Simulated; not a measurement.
Ti(C5H4CCH)Cl3 (C₇H₅Cl₃Ti), relaxed as a singlet with RKS PBE0-D4/def2-SVP, starting from the GFN2-xTB geometry. Force threshold 0.03 eV/Å.

Start:

```xyz
16

Ti    0.5137    1.1651   -0.6322
C    -0.2410   -0.8604    0.0777
C    -0.2345   -1.9953   -0.7642
C    -0.2498   -2.9836   -1.4482
C    -1.3126    0.0689    0.2260
C    -0.9247    1.0269    1.1844
C     0.3789    0.7011    1.6369
C     0.8025   -0.4632    0.9641
H    -0.2460   -3.8337   -2.0633
H    -2.2893   -0.0247   -0.2341
H    -1.5551    1.8098    1.5883
H     0.9083    1.1946    2.4432
H     1.7055   -1.0292    1.1601
Cl    2.4705    0.6863   -1.3565
Cl    0.7857    3.2616   -0.2734
Cl   -0.5120    1.2759   -2.5086
```

Problem. Estimate the energy that the relaxation releases and the steps that it takes.

Solution. 33.8 kJ/mol, in 8 steps; 57 s on 4 threads of Arm Neoverse V2 on a shared host. No frequencies were taken in this run, so the end may be a saddle point.

Problem. Does the start keep its bonding?

Solution. By distances, no bond broke or formed. The bond that changes most is Ti1–C2, from 2.28 to 2.34 Å (atoms count from 1).

Problem. Predict the relaxed structure.

Solution. 
```xyz
16

Ti    0.513    1.166   -0.637
C    -0.273   -0.900    0.142
C    -0.237   -2.004   -0.748
C    -0.214   -2.957   -1.497
C    -1.338    0.041    0.276
C    -0.939    1.021    1.204
C     0.367    0.697    1.659
C     0.777   -0.487    1.016
H    -0.189   -3.795   -2.170
H    -2.269    0.017   -0.287
H    -1.509    1.906    1.484
H     0.967    1.292    2.345
H     1.739   -0.983    1.116
Cl    2.511    0.513   -1.283
Cl    0.769    3.295   -0.135
Cl   -0.676    1.177   -2.486
```
Bond lengths: 7 × C–C 1.21 to 1.43 Å; 5 × C–Ti 2.34 to 2.35 Å; 3 × Cl–Ti 2.20 Å; 5 × C–H 1.07 to 1.09 Å.
